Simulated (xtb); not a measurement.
C₃H₃ (SMILES C#C[CH2-]), charge -1, singlet, geometry from GFN2-xTB; GFN2-xTB with ALPB(water) in xtb.

A correct input:

Here is a job for xtb.
```
$ xtb mol.xyz --gfn 2 --chrg -1 --uhf 0 --alpb water --json

# file mol.xyz
6

C     -0.00058846    -0.06735310     0.13145175
C      0.01272709     0.42165409     1.28692893
C     -0.00916618    -0.23508926    -1.20054090
H      0.00817204    -0.08669387     2.25254432
H      0.90933867    -0.33006222    -1.78374476
H     -0.93534543    -0.29851433    -1.77583821
```

It converges to -8.07864 Eh.

Edit:
```diff
-$ xtb mol.xyz --gfn 2 --chrg -1 --uhf 0 --alpb water --json
+$ xtb mol.xyz --gfn 3 --chrg -1 --uhf 0 --alpb water --json
```

Question: What does the program do after this edit?

Answer: --gfn 3 names no method. The program accepts it and gives the same energy as the correct input, -8.07864 Eh, so here the slip does no harm.

Edit:
```diff
-$ xtb mol.xyz --gfn 2 --chrg -1 --uhf 0 --alpb water --json
+$ xtb mol.xyz --gfn 2 --chrg -1 --uhf 0 --alpb water --solvent --json
```

Question: What happens when this is run?

Answer: An option is misspelt. The program ignores the option; the run is otherwise unchanged.

Edit:
```diff
 # file mol.xyz
-6
+7
```

Question: Predict the outcome of the edited job.

Answer: The first line of the XYZ file counts one atom too many. The program stops before any SCF cycle: `-1- Error: Atom number missmatch in xyz file`.

Edit:
```diff
-$ xtb mol.xyz --gfn 2 --chrg -1 --uhf 0 --alpb water --json
+$ xtb mol.xyz --gfn 2 --chrg -1 --uhf 1 --alpb water --json
```

Question: Predict the outcome of the edited job.

Answer: --uhf was given the multiplicity, not the number of unpaired electrons. The program accepts it and gives the same energy as the correct input, -8.07864 Eh, so here the slip does no harm.
